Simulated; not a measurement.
Reactions of CH$_{3}$Cl$_{2}$ISi, SMILES `ClC[SiH](Cl)I`.

Gas-phase electronic energies from the program, PBE0-D4/def2-TZVP geometries. CBS: MP2 limit from def2 TZ/QZ plus the TZ coupled-cluster correction, frozen cores. This one scheme is used for every species, atoms too. Open shells (•) are unrestricted, without spin–orbit coupling. Spin–orbit coupling would lower the free atoms: a little for C, Cl, Si; strongly for I. Elements past krypton have def2 core potentials. Bonds to Ge, I are less sure, by a few kJ/mol each and by 10 to 20 or more in all where they break to atoms, as the def2 sets lack core-valence functions. Scalar relativity is left out up to krypton. One conformer a species, not always the lowest.

Problem. Order these by ΔE at CCSD(T)/CBS, lowest first. (Estimate.)
A. `ClC[SiH](Cl)I` + CH₃OH → `CO[SiH](Cl)I` + `CCl`
B. `ClC[SiH](Cl)I` + CH₄ → `C[SiH](Cl)I` + `CCl`
C. `ClC[SiH](Cl)I` + HCl → `Cl[SiH](Cl)I` + `CCl`
D. `ClC[SiH](Cl)I` → C• + 2 Cl• + 3 H• + I• + Si•
E. `ClC[SiH](Cl)I` + H₂S → `S[SiH](Cl)CCl` + HI
F. `ClC[SiH](Cl)I` + `[OH][GeH3]` → `[OH][GeH2][CH2]Cl` + `Cl[SiH2]I`
G. `ClC[SiH](Cl)I` + H₂ → `ClC[SiH2]Cl` + HI
H. `ClC[SiH](Cl)I` + H₂ → `Cl[SiH2]I` + `CCl`

Solution. A (-1.10 eV), C (-0.97 eV), H (-0.18 eV), B (-0.07 eV), F (+0.10 eV), E (+0.27 eV), G (+0.73 eV), D (+26.44 eV).

Largest T1 diagnostic: 0.012, for Si•.

Wall-clock times of runs on species here (2 to 9 atoms): PBE0-D4/def2-TZVP relaxation (16 runs), 0.15 to 96 s each; PBE0-D4/def2-TZVP vibrational analysis (16 runs), 0.15 s to 4.9 min each. They ran on 2 to 4 threads of various Arm Neoverse and Intel Xeon processors (where recorded). Some hosts were shared with other jobs. The program was a development build.
